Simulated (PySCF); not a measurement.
Cartesian coordinates in Å; atom numbers follow the order of the lines, from 1:
```xyz
16

Zr    0.498   -0.013   -1.447
C    -0.808   -0.016    0.676
C    -2.282   -0.081    0.608
O    -2.904   -1.110    0.669
C     0.065   -1.138    0.754
C     1.384   -0.652    0.812
C     1.339    0.772    0.782
C    -0.011    1.165    0.707
H    -2.791    0.909    0.508
H    -0.260   -2.178    0.750
H     2.291   -1.256    0.855
H     2.202    1.436    0.799
H    -0.388    2.186    0.657
Cl    2.715   -0.016   -2.217
Cl   -0.553    1.841   -2.436
Cl   -0.532   -1.882   -2.410
```

Geometry: PBE0-D3(BJ)/def2-SVP; GIAO shifts from PySCF, gas phase, scalar relativity only through the core potential, averaged over equivalent atoms.

At PBE0/pcSseg-1 (def2-TZVP on Zr) (256 basis functions, 79 s wall time on 1 thread of an Arm Neoverse V2, shared host):
```json
{"atoms": "C3", "δ (ppm)": "186.4"}
{"atoms": "C2", "δ (ppm)": "130.3"}
{"atoms": "C5/C8", "δ (ppm)": "122.6"}
{"atoms": "C6/C7", "δ (ppm)": "122.2"}
{"atoms": "O4", "δ (ppm)": "695.0"}
{"atoms": "H9", "δ (ppm)": "9.98"}
{"atoms": "H10/H13", "δ (ppm)": "7.28"}
{"atoms": "H11/H12", "δ (ppm)": "6.66"}
{"atoms": "Cl14/Cl15/Cl16", "δ (ppm)": "493.6"}
```

Chemical shifts δ = σref − σ; TMS for $^{13}$C (σref 184.41), $^{1}$H (σref 31.27); H2O for $^{17}$O (σref 334.56); $^{35}$Cl (σref 943.27) vs HCl, all at this level.

**Question.** Estimate the result of repeating the calculation with KT2/pcSseg-1 (def2-TZVP on Zr).

**Answer.** 
```csv
atoms,δ at KT2/pcSseg-1 (def2-TZVP on Zr),change
C3,172.4,-14.0
C2,122.3,-8.0
C5/C8,112.3,-10.3
C6/C7,113.1,-9.1
O4,630.9,-64.1
H9,9.83,-0.15
H10/H13,7.03,-0.25
H11/H12,6.47,-0.19
Cl14/Cl15/Cl16,531.6,+38.0
```

Scale: $^{13}$C (183.22 ppm) and $^{1}$H (31.18 ppm) against TMS; $^{17}$O (330.66 ppm) against H2O; $^{35}$Cl (942.74 ppm) vs HCl (reference shieldings calculated alike).

The largest change is at O4 (oxygen bonded to C). Cost: 256 basis functions, 86 s wall time on 1 thread of an Arm Neoverse V2, shared host. The order of the carbon signals changes between the two levels.

Zr is described by an effective core potential, so it has no shielding of its own here; spin–orbit effects on the atoms bonded to it, which can be large, are absent, and the values of these neighbours are rough. The averaged Cl atoms aren't alike in the static structure (σ from 435 to 473 ppm); the average presumes fast exchange among these sites. Unscaled 17O shifts of doubly bonded oxygen tend to come out too high, by tens of ppm or more. Experimental scales use liquid or dissolved standards, which lie at an offset from isolated H2O (liquid H2O: subtract about 36 ppm).
